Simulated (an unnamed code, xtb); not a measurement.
**CH5F2GaSi: which of two isomers lies lower**

Structure a is `C[Si@H](F)[GaH][F]`, a singlet and structure b is `F[SiH2][CH2][GaH][F]`, a singlet. Both are isolated molecules in the gas phase, relaxed with B3LYP-D3(BJ)/def2-SVP; the shapes shown needn't be the lowest conformers.

a (Å):

```tsv
atom	x (Å)	y (Å)	z (Å)
C	-1.7921	1.1540	0.8797
F	0.8099	0.6141	1.9626
F	-1.0311	-1.6464	-1.8270
Ga	0.3125	-1.2299	-0.7427
Si	-0.4780	-0.1239	1.2618
H	-2.1456	1.6421	1.8021
H	-1.4131	1.9315	0.1983
H	-2.6509	0.6627	0.3930
H	-0.9972	-1.1225	2.2432
H	1.6982	-1.6714	-1.3415
```

b (Å):

```tsv
atom	x (Å)	y (Å)	z (Å)
C	0.2199	1.1974	-0.0133
F	1.8453	1.7187	2.2745
F	-0.7223	-1.7315	-0.1752
Ga	-0.8023	-0.1641	-0.9994
Si	1.0221	0.5178	1.5297
H	-0.0040	0.0316	2.4870
H	-0.4669	2.0256	0.2367
H	-1.6446	-0.1626	-2.3129
H	2.0059	-0.5415	1.1896
H	0.9805	1.6154	-0.6966
```

Quicker runs give these differences E(b) − E(a): GFN2-xTB +30.62 kJ/mol; HF/STO-3G +20.64 kJ/mol (at GFN2-xTB geometries); r2SCAN-D4/def2-SVP +10.35 kJ/mol (at GFN2-xTB geometries).

Q: Estimate E(b) − E(a) at the level CCSD(T)/def2-SVP + ΔMP2/def2-TZVPP.

A: Too close to call at this level: CCSD(T)/def2-SVP + ΔMP2/def2-TZVPP gives E(b) − E(a) = −4.95 kJ/mol.

How the difference moves with the method:

```csv
level,geometry,E(b) − E(a) (kJ/mol),departure from the last row (kJ/mol),"job, with rough time for the two"
GFN2-xTB,GFN2-xTB,+30.62,+35.57,optimisation
HF/STO-3G,GFN2-xTB,+20.64,+25.59,"single point, 0.56 s"
r2SCAN-D4/def2-SVP,GFN2-xTB,+10.35,+15.30,"single point, 2.5 s"
B3LYP-D3(BJ)/def2-SVP,B3LYP-D3(BJ)/def2-SVP,+7.37,+12.32,"optimisation, 50 s"
HF/def2-SVP,B3LYP-D3(BJ)/def2-SVP,−3.69,+1.26,part of the CCSD(T) run
MP2/def2-SVP,B3LYP-D3(BJ)/def2-SVP,−12.23,−7.28,part of the CCSD(T) run
CCSD(T)/def2-SVP,B3LYP-D3(BJ)/def2-SVP,−5.49,−0.54,single point
CCSD(T)/def2-SVP + ΔMP2/def2-TZVPP,B3LYP-D3(BJ)/def2-SVP,−4.95,,"single point, 28 s"
```

As drawn, b has 1 C–Ga, 1 Si–H in place of 1 Ga–Si, 1 C–H.

GFN2-xTB, HF/STO-3G, r2SCAN-D4/def2-SVP, B3LYP-D3(BJ)/def2-SVP put the two in the other order. The largest departure from CCSD(T)/def2-SVP + ΔMP2/def2-TZVPP is that of GFN2-xTB, 35.57 kJ/mol. The last row adds to CCSD(T) the change of the MP2 difference between the two basis sets, here +0.54 kJ/mol.

With harmonic frequencies from B3LYP-D3(BJ)/def2-SVP (ideal gas, rigid rotor, one conformer each, 298.15 K, 1 atm): on the last row, ΔE + ΔZPE = −9.88 kJ/mol. A mode under 50 cm⁻¹ makes harmonic enthalpies and free energies unreliable, so none is given.

The correlated steps freeze 17 core orbitals; the filled d shell of Ga is correlated, in a basis made for valence electrons. Codes used: unnamed code, xtb 6.7.1; the last row on 2 threads of Intel(R) Xeon(R) 6975P-C (Granite Rapids) on a shared host.
